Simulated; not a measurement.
Reaction (isomerisation): `FCC#C[SiH3]` → `C#CC(F)[SiH3]`

Isolated molecules relaxed with PBE0-D4/def2-TZVP; ΔE leaves out vibrations. CCSD(T)/CBS is the MP2 limit (def2-TZVPP, def2-QZVPP) plus CCSD(T) − MP2 in def2-TZVPP, frozen cores. DFT in def2-TZVPP.

| level | ΔE (kcal/mol) | difference from CCSD(T)/CBS |
| --- | --- | --- |
| PBE0-D4 | 13.1 | -0.1 |
| r2SCAN0-D4 | 13.6 | 0.4 |
| CAM-B3LYP-D4 | 12.9 | -0.3 |
| ωB97M-V | 12.5 | -0.7 |
| PBE | 12.9 | -0.3 |
| revPBE | 13.6 | 0.4 |
| BLYP | 13.6 | 0.4 |
| r2SCAN | 13.5 | 0.3 |
| PBE0 | 13.6 | 0.4 |
| r2SCANh | 13.6 | 0.4 |
| r2SCAN0 | 13.8 | 0.6 |
| BHLYP | 14.6 | 1.4 |
| CCSD/def2-SVP | 13.8 | 0.6 |
| CCSD/def2-TZVPP | 13.8 | 0.6 |
| HF/def2-QZVPP | 16.0 | 2.8 |
| SCS-MP2/def2-QZVPP | 14.3 | 1.1 |
| CCSD(T)/CBS | 13.2 | 0 |

Largest T1 diagnostic among the species: 0.013.

Leaving LDA and LC-ωPBE aside and taking each functional with its dispersion term where it has one, the values, not all of them listed here, spread over 2.1 kcal/mol, from revPBE-D4 to B97M-V. LDA lies −1.4 kcal/mol from PBE without D4. The D4 term adds −0.9 kcal/mol with B3LYP and −0.5 kcal/mol with PBE0; it sums over pairs of atoms, weighted by their polarisabilities, and B3LYP, whose exchange is more repulsive, gets the larger term. In def2-TZVPP, CCSD(T) changes the Hartree–Fock value by −2.4 kcal/mol (the triples alone add −0.2 kcal/mol) and MP2 changes it by −1.9 kcal/mol.

CCSD(T)/CBS has its own doubt, a few kJ/mol and more with outer-core shells, so smaller differences from it don't rank the levels.

B3LYP here is the variant with VWN-RPA as its local correlation; programs differ in this.

Wall-clock times of runs on species here (10 atoms): revPBE-D4/def2-TZVPP single point (2 runs), 1.2 to 1.7 s each; CAM-B3LYP-D4/def2-TZVPP single point (2 runs), 1.7 to 2.7 s each; wB97M-V/def2-TZVPP single point (2 runs), 4.9 to 9.5 s each; PBE0-D4/def2-TZVP vibrational analysis (2 runs), 72 s to 1.9 min each. They ran on 4 threads of Arm Neoverse V1 or Intel Xeon Platinum 8559C. The hosts were shared with other jobs. The program was a development build.
